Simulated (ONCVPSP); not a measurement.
## thorium ONCV: all-electron and pseudo phase curves

ONCVPSP 4.0.1 input, shortened (lines: element, Z, core and valence counts, functional; n l f; lmax; l rc ep ncon nbas qcut; lloc lpopt rc5 dvloc0; l nproj debl; icmod fcfact rcfact), LDA (Perdew-Wang 92), scalar-relativistic:

```
  Th 90.00   13    5  -001012      upf
    1    0    2.00
    2    0    2.00
    2    1    6.00
    3    0    2.00
    3    1    6.00
    3    2   10.00
    4    0    2.00
    4    1    6.00
    4    2   10.00
    4    3   14.00
    5    0    2.00
    5    1    6.00
    5    2   10.00
    6    0    2.00
    6    1    6.00
    6    2    2.00
    7    0    1.75
    7    1    0.25
    3
    0    2.05    0.00    3    7    4.60
    1    3.40    0.00    3    8    3.20
    2    3.85    0.00    4    9    3.90
    3    4.15    0.41    4    7    2.60
    4    3    1.50    6.00
    0    2    1.20
    1    2    1.40
    2    2    1.40
    3    1    2.30
    3    4.00    1.15
```

In the f channel the program set the typed energies aside and used -0.159 Ha.

The phase is arctan(r·R′/R) of the radial function R(r), unwrapped; energies in Ha, scanned from -3 to 5 Ha. A pole is an energy at which the radial function vanishes at the test radius. The pseudo phase is shifted by a multiple of π to meet the all-electron one at the reference energy, and phase errors are pseudo minus all-electron; the curves can meet again beyond the range given. Levels narrower than the energy grid can be missing from the lists of poles.

Question: For each channel, where are the poles, and over which energies does the pseudopotential scatter like the atom?

Answer:

```
channel  radius (bohr)  reference energy (Ha)      poles, all-electron      poles, pseudo  unbroken range about the reference energy with phases within 0.05 rad  phase error 1 Ha above the reference energy (rad)
      s           2.08                  -0.18                    -1.02        -1.02, 4.33                                                              below 1.8                                             -0.001
      p           3.45                  -0.06        -0.82, 1.32, 4.51  -0.82, 1.32, 3.97                                                              below 2.4                                             -0.000
      d           3.92                  -0.13         0.04, 1.64, 4.16   0.04, 1.64, 3.85                                                              below 2.5                                             -0.001
      f           4.21                  -0.16  -0.14, 0.88, 2.46, 4.74  -0.14, 1.50, 2.57                                                           -0.2 to -0.1                                             +0.273
```

Note: no bound ghost flagged but for a GHOST(-) flag that falls on a real empty level of the atom; GHOST(+) flagged for s at 118.7 eV.

Phases in the p channel:

| E (Ha) | all-electron | pseudo |
| --- | --- | --- |
| -2.98 | 1.426 | 1.426 |
| -2.54 | 1.409 | 1.410 |
| -2.10 | 1.385 | 1.385 |
| -1.66 | 1.345 | 1.345 |
| -1.22 | 1.237 | 1.237 |
| -0.78 | -1.652 | -1.652 |
| -0.34 | -1.981 | -1.981 |
| 0.10 | -3.139 | -3.139 |
| 0.54 | -4.423 | -4.423 |
| 0.98 | -4.634 | -4.634 |
| 1.42 | -4.731 | -4.732 |
| 1.86 | -4.823 | -4.825 |
| 2.30 | -5.025 | -5.055 |
| 2.74 | -6.907 | -7.199 |
| 3.18 | -7.648 | -7.700 |
| 3.62 | -7.763 | -7.802 |
| 4.06 | -7.816 | -7.868 |
| 4.50 | -7.853 | -7.976 |
| 4.94 | -7.888 | -10.339 |

The ONCVPSP run behind this needed 7.1 s of wall time on one thread (processor not recorded).
